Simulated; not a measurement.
Valence configurations of the einsteinium ion Es2+ (all share [Rn]). All-electron calculation, Dirac Kohn-Sham, PBEsol, spin-unpolarised, spherical densities, finite nucleus; open shells fill j = l - 1/2 first; Fermi nuclear charge, rms radius 5.85 fm (estimated from 0.836 A^(1/3) + 0.57 fm). Program: a radial shooting solver on a logarithmic mesh with Libxc functionals. Energies are relative to 5f11; eigenvalues in eV.

valence,E (eV),e(5f5/2),e(5f7/2),e(6d3/2),e(7p1/2),e(7s1/2)
5f11,0.000,-19.718,-17.929,-,-,-
5f9 7p2,23.379,-34.134,-32.132,-,-15.068,-
5f10 7s1,4.480,-25.707,-23.815,-,-,-17.295
5f7 6d2 7p2,52.803,-43.417,-41.225,-23.340,-15.936,-
5f8 7s1 7p2,37.822,-40.879,-38.772,-,-16.215,-21.769
5f7 6d4,39.833,-37.186,-35.012,-19.000,-,-
5f10.5 7p0.5,3.952,-23.172,-21.330,-,-12.245,-
5f9 7s1 7p1,18.289,-33.160,-31.161,-,-14.579,-19.652
5f10 7p1,9.109,-26.743,-24.848,-,-13.273,-
5f8 6d1 7s1 7p1,31.193,-37.772,-35.677,-21.223,-15.048,-20.362

NIST lists [Rn] 5f11 as the ground configuration; this level of theory agrees among the configurations tried. The energies are those of spherical spin-averaged densities, not of single terms.

Timing: 10 timed runs behind this took 0.2 to 0.23 s of wall time each (median 0.22 s), on one thread (processor not recorded).
